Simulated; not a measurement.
Reactions of `[GeH3][GeH2][GeH2][GeH3]`.

Calculated with an electronic-structure code (gas phase, PBE0-D4/def2-TZVP geometries, no zero-point term in ΔE). CCSD(T)/CBS adds triple-zeta CCSD(T) − MP2 to the extrapolated MP2 energy (def2 sets, frozen cores). This one scheme is used for every species. Functionals use def2-TZVPP. B3LYP here is the variant with VWN-RPA as its local correlation; programs differ in this. For Ga, Ge outer-core shells are correlated without core-valence functions, which leaves a few kJ/mol of doubt a bond. Scalar relativity is left out up to krypton. One conformer a species, not always the lowest.

```json
{"reaction": "`[GeH3][GeH2][GeH2][GeH3]` + `[SiH3][GeH3]` → `[SiH3][GeH2][GeH2][GeH3]` + `[GeH3][GeH3]`", "LDA (SPW92) (kJ/mol)": "0", "B3LYP-D4 (kJ/mol)": "0", "ωB97X-V (kJ/mol)": "0"}
{"reaction": "`[GeH3][GeH2][GeH2][GeH3]` + CH₄ → `[CH3][GeH2][GeH3]` + `[GeH3][GeH3]`", "LDA (SPW92) (kJ/mol)": "62", "B3LYP-D4 (kJ/mol)": "67", "ωB97X-V (kJ/mol)": "59"}
{"reaction": "`[GeH3][GeH2][GeH2][GeH3]` + `[SiH3][GeH2][SiH3]` → `[SiH3][GeH2][SiH2][GeH2][GeH3]` + `[GeH3][GeH3]`", "LDA (SPW92) (kJ/mol)": "6", "B3LYP-D4 (kJ/mol)": "11", "ωB97X-V (kJ/mol)": "10"}
{"reaction": "`[GeH3][GeH2][GeH2][GeH3]` + `[GeH3][GeH3]` → `[GeH3][GeH2][GeH2][GeH2][GeH3]` + GeH₄", "LDA (SPW92) (kJ/mol)": "-7", "B3LYP-D4 (kJ/mol)": "-10", "ωB97X-V (kJ/mol)": "-8"}
{"reaction": "`[GeH3][GeH2][GeH2][GeH3]` + `C[SiH2][GaH2]` → `C[SiH]([GaH2])[GeH2][GeH3]` + `[GeH3][GeH3]`", "LDA (SPW92) (kJ/mol)": "4", "B3LYP-D4 (kJ/mol)": "10", "ωB97X-V (kJ/mol)": "11"}
{"reaction": "`[GeH3][GeH2][GeH2][GeH3]` + HCl → `[Cl][GeH2][GeH3]` + `[GeH3][GeH3]`", "LDA (SPW92) (kJ/mol)": "-21", "B3LYP-D4 (kJ/mol)": "-29", "ωB97X-V (kJ/mol)": "-34"}
{"reaction": "`[GeH3][GeH2][GeH2][GeH3]` + SiH₄ → `[SiH3][GeH2][GeH2][GeH3]` + GeH₄", "LDA (SPW92) (kJ/mol)": "9", "B3LYP-D4 (kJ/mol)": "16", "ωB97X-V (kJ/mol)": "14"}
{"reaction": "`[GeH3][GeH2][GeH2][GeH3]` + H₂O → `[OH][GeH2][GeH3]` + `[GeH3][GeH3]`", "LDA (SPW92) (kJ/mol)": "32", "B3LYP-D4 (kJ/mol)": "27", "ωB97X-V (kJ/mol)": "21"}
{"reaction": "`[GeH3][GeH2][GeH2][GeH3]` + `[SiH3][SiH2][SiH2][GeH3]` → `[GeH3][SiH2][SiH2][SiH2][GeH2][GeH3]` + `[GeH3][GeH3]`", "LDA (SPW92) (kJ/mol)": "2", "B3LYP-D4 (kJ/mol)": "8", "ωB97X-V (kJ/mol)": "8"}
{"reaction": "`[GeH3][GeH2][GeH2][GeH3]` + H₂ → `[GeH3][GeH3]` + `[GeH3][GeH3]`", "LDA (SPW92) (kJ/mol)": "20", "B3LYP-D4 (kJ/mol)": "24", "ωB97X-V (kJ/mol)": "17"}
```

Q: Give the CCSD(T)/CBS values in the same order. (An estimate is asked.)

A: Computed: 0, 64, 11, -10, 9, -23, 15, 35, 9, 27 kJ/mol.

Largest T1 diagnostic: 0.013, for `[SiH3][SiH2][SiH2][GeH3]`.

Wall times of runs on species here (2 to 20 atoms): PBE0-D4/def2-TZVPP single point (20 runs), 0.05 to 12 s each on 2 to 8 threads, plus one NVIDIA H100 GPU for 6 of the runs; wB97X-V/def2-TZVPP single point (20 runs), 0.15 to 20 s each on 2 to 8 threads, plus one NVIDIA H100 GPU for 6 of the runs; PBE0-D4/def2-TZVP relaxation (20 runs), 0.15 s to 2.5 min each on 2 to 8 threads, plus one NVIDIA H100 GPU for 6 of the runs; PBE0-D4/def2-TZVP vibrational analysis (17 runs), 0.15 s to 3 min each on 2 to 8 threads, plus one NVIDIA H100 GPU for 3 of the runs. They ran on AMD EPYC 7R13 or Arm Neoverse V1 (where recorded). Some hosts and some GPUs were shared with other jobs. The program was a development build.
